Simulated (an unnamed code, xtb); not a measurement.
# Two isomers of C7H4N2

Structure X: `N#CC#Cc1cc[nH]c1`, a singlet. Structure Y: `CC#C/C(C#N)=C\C#N`, a singlet. Both are isolated molecules in the gas phase, relaxed with B3LYP/def2-SVP.

Quicker runs give these differences E(Y) − E(X): GFN2-xTB +37.2 kcal/mol; HF/STO-3G +16.5 kcal/mol (at GFN2-xTB geometries); r2SCAN-D4/def2-SVP +30.2 kcal/mol (at GFN2-xTB geometries).

Task: Estimate E(Y) − E(X) at the level CCSD(T)/def2-SVP + ΔMP2/def2-TZVPP.

Result: Calculated at CCSD(T)/def2-SVP + ΔMP2/def2-TZVPP: E(Y) − E(X) = +16.4 kcal/mol, so structure X lies lower.

Level by level:

```
                             level        geometry  E(Y) − E(X) (kcal/mol)  departure from the last row (kcal/mol)  job, with rough time for the two
                          GFN2-xTB        GFN2-xTB                     +37.2                                   +20.9                      optimisation
                         HF/STO-3G        GFN2-xTB                     +16.5                                    +0.1               single point, 0.4 s
                r2SCAN-D4/def2-SVP        GFN2-xTB                     +30.2                                   +13.8               single point, 3.9 s
                    B3LYP/def2-SVP  B3LYP/def2-SVP                     +24.2                                    +7.8                optimisation, 38 s
                       HF/def2-SVP  B3LYP/def2-SVP                     +14.0                                    −2.3           part of the CCSD(T) run
                      MP2/def2-SVP  B3LYP/def2-SVP                     +20.0                                    +3.6           part of the CCSD(T) run
                  CCSD(T)/def2-SVP  B3LYP/def2-SVP                     +16.0                                    −0.4                      single point
CCSD(T)/def2-SVP + ΔMP2/def2-TZVPP  B3LYP/def2-SVP                     +16.4                                                     single point, 1.8 min
```

As drawn, Y has 2 C–C, 1 C≡N, 1 C=C, 1 C–H in place of 3 C∷C, 2 C∷N, 1 N–H (∷ is an aromatic bond). Structure X has a 5-membered ring (with an aromatic ring), Y no ring.

None of the levels shown reverses the order. The largest departure from CCSD(T)/def2-SVP + ΔMP2/def2-TZVPP is that of GFN2-xTB, 20.9 kcal/mol. The last row adds to CCSD(T) the change of the MP2 difference between the two basis sets, here +0.4 kcal/mol.

With thermal terms from frequencies at re-optimised GFN2-xTB minima (ideal gas, soft modes damped towards free rotors, one conformer each, 298.15 K, 1 atm): the zero-point term adds −2.5 kcal/mol; ΔH is +15.1 and ΔG +12.0 kcal/mol.

The correlated steps freeze 9 core orbitals. Codes used: unnamed code, xtb 6.7.1; the last row on 4 threads of Arm Neoverse V1 on a shared host.
